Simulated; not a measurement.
Job for the program: U-r2SCAN/cc-pVTZ on FGaH4O (SMILES O.[F][GaH2]), a point of a bond scan (R = 2.629 Å).

Input:
```yaml
crystal:
  periodic: [false, false, false]
  atoms:
    - {symbol: Ga, position_ang: [0.35456496, -0.41925866, -0.04569609]}
    - {symbol: H, position_ang: [0.62777610, -1.19264869, 1.27827245]}
    - {symbol: H, position_ang: [1.26663665, -0.18702205, -1.29555498]}
    - {symbol: F, position_ang: [-1.41404782, -0.28321277, -0.43270988]}
    - {symbol: O, position_ang: [0.03842161, 1.62799176, 0.61154418]}
    - {symbol: H, position_ang: [-2.51819816, 1.55164470, 0.00224206]}
    - {symbol: H, position_ang: [0.44160570, 2.30195500, 0.05002015]}
basis:
  gaussian:
    orbitals: cc-pVTZ
hamiltonian:
  xc: {name: r2SCAN}
magnetization: {spin_polarized: true, initial_magnetization: 0}
```

The head of its log:

```
WARN dft: RAYON_NUM_THREADS=1 ignored (pool sized by the plan → 1); use --threads N
Functional definition: r2SCAN
integrals: 0.07 GiB planned
916 factors; their error is unknown
mean field: 0.66 GiB planned
mean field evaluation 1: about -57190.8855 eV, gradient 5.5e1 eV
mean field evaluation 2: about -57090.0572 eV, gradient 1.3e2 eV
```

Task: Give the final energy of this run.

Result: -2102.2033 hartree. Its determinant has ⟨S²⟩ = 0.79, a mixture of spin states.
